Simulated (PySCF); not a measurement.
## Po⁶²⁺: ionisation energy

Po⁶²⁺ [Ar] 3d4 (5D) → Po⁶³⁺ [Ar] 3d3 (4F), as a difference of total energies. Calculation: PySCF 2.14, in an uncontracted even-tempered set (17 s from 18 bohr⁻², ratio 2.5; 13 p from 23 bohr⁻², ratio 2.5; 7 d from 23 bohr⁻², ratio 2.5; 4 f from 84 bohr⁻², ratio 2.7; 3 g from 130 bohr⁻², ratio 2.7); scalar relativity by spin-free X2C-1e. Correlated levels: outer shells: [Ne] frozen; virtual orbitals above 40 to 60 times the deepest correlated orbital energy dropped. The calculations carry no spin-orbit coupling.

```
                method  ionisation energy (eV)
                   UHF                  6792.6
                   LDA                  6790.4
                   PBE                  6789.3
                  PBE0                  6790.6
                r2SCAN                  6789.4
                  BLYP                  6789.2
                  MN15                  6793.8
    MP2 (outer shells)                  6792.9
SCS-MP2 (outer shells)                  6792.4
```

Spin-orbit coupling is strong in these open shells (close to jj coupling). The scalar numbers leave it out and a first-order estimate fails, so it can dominate the gap to the real levels.

Breit and QED terms and the two-electron picture change are absent.

For comparison: 6856 ± 15 eV (theoretical estimate listed by NIST; NIST Atomic Spectra Database, ionization energies).
